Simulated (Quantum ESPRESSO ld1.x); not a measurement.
Md III, 99 electrons, occupied as [Rn] 5f13. Method: Dirac Kohn-Sham, Slater X-alpha with alpha = 1, spin-unpolarised, spherical densities, point nucleus; open shells fill j = l - 1/2 first; computed with ld1.x of Quantum ESPRESSO 7.5.

Unscreened Slater integrals over Kohn-Sham orbitals (hartree). Large and small components are both included.

\begin{tabular}{lr}
integral & value \\ \hline
F0(5f7/2,5f7/2) & 0.87791 \\
F2(5f7/2,5f7/2) & 0.43340 \\
F4(5f7/2,5f7/2) & 0.28265 \\
F6(5f7/2,5f7/2) & 0.20749 \\
F0(5f7/2,5f5/2) & 0.89140 \\
F2(5f7/2,5f5/2) & 0.44048 \\
F4(5f7/2,5f5/2) & 0.28750 \\
G2(5f7/2,5f5/2) & 0.43966 \\
G4(5f7/2,5f5/2) & 0.28706 \\
G6(5f7/2,5f5/2) & 0.21085 \\
F0(5f7/2,6p3/2) & 0.64987 \\
F2(5f7/2,6p3/2) & 0.26967 \\
G2(5f7/2,6p3/2) & 0.16130 \\
G4(5f7/2,6p3/2) & 0.12060 \\
F0(5f7/2,6p1/2) & 0.74015 \\
G4(5f7/2,6p1/2) & 0.17726 \\
F0(5f5/2,5f5/2) & 0.90548 \\
F2(5f5/2,5f5/2) & 0.44830 \\
F4(5f5/2,5f5/2) & 0.29295 \\
F0(5f5/2,6p3/2) & 0.65472 \\
F2(5f5/2,6p3/2) & 0.26610 \\
G2(5f5/2,6p3/2) & 0.15252 \\
G4(5f5/2,6p3/2) & 0.11506 \\
F0(5f5/2,6p1/2) & 0.74746 \\
G2(5f5/2,6p1/2) & 0.23587 \\
F0(6p3/2,6p3/2) & 0.56201 \\
F2(6p3/2,6p3/2) & 0.30734 \\
F0(6p3/2,6p1/2) & 0.60713 \\
G2(6p3/2,6p1/2) & 0.30065 \\
F0(6p1/2,6p1/2) & 0.67123 \\
\end{tabular}

Timing: the run behind this took 1.7 s (wall time) on one thread (processor not recorded).
